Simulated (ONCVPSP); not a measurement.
# Configuration tests for Au (Z = 79) (ONCV)

| Property | Result |
| --- | --- |
| Element | gold (Au) |
| Generator | ONCVPSP 4.0.1 |
| Type | optimised norm-conserving Vanderbilt (ONCV) |
| Functional | PW91 |
| Relativity | scalar-relativistic |
| Frozen core | [Xe] |
| Valence charge | 25 |
| Reference configuration | 4f14 5d10 6s0.5 6p0.5 |
| Partial waves | 6s: rc 2.05 bohr, ncon 4, nbas 7, qcut 2.5 1/bohr, 2 projectors, debl 1 Ha; 6p: rc 3.45 bohr, ncon 5, nbas 8, qcut 2.5 1/bohr, 2 projectors, debl 1 Ha; 5d: rc 1.55 bohr, ncon 4, nbas 7, qcut 6.1 1/bohr, 2 projectors, debl 3.3 Ha; 4f: rc 0.65 bohr, ncon 3, nbas 7, qcut 23.8 1/bohr, 1 projector |
| Local potential | polynomial inside 0.60 bohr (lpopt 2, dvloc0 0 Ha) |
| Core correction | none |

Energies are relative to the spin-unpolarised reference configuration 4f14 5d10 6s0.5 6p0.5; without spin polarisation the order of configurations can differ from experiment. Not all tests gave a result: 1 of 4 tests not solved or not reliable.

```tsv
valence configuration	charge	ΔE all-electron (eV)	error AE − PS (meV)
4f14 5d10 6s1 6p0	0	-2.564	+1.2
4f14 5d10 6s0 6p0	+1	6.926	-3.3
4f13 5d10 6s1 6p0	+1	90.184	-1589
```

Levels in the configuration 4f13 5d10 6s1 6p0:

| level | all-electron (eV) | pseudo (eV) |
| --- | --- | --- |
| 4f | -104.701 | -107.991 |
| 5d | -18.977 | -19.276 |
| 6s | -14.565 | -14.282 |

Note: ghosts flagged at negative energy: s at -449.4 eV, s at -31.1 eV, p at -362.4 eV; GHOST(+) flagged for p at 46.5 eV. A true bound ghost makes a file unfit for plane-wave use.

The ONCVPSP run behind this took 8.1 s on one thread (processor not recorded).
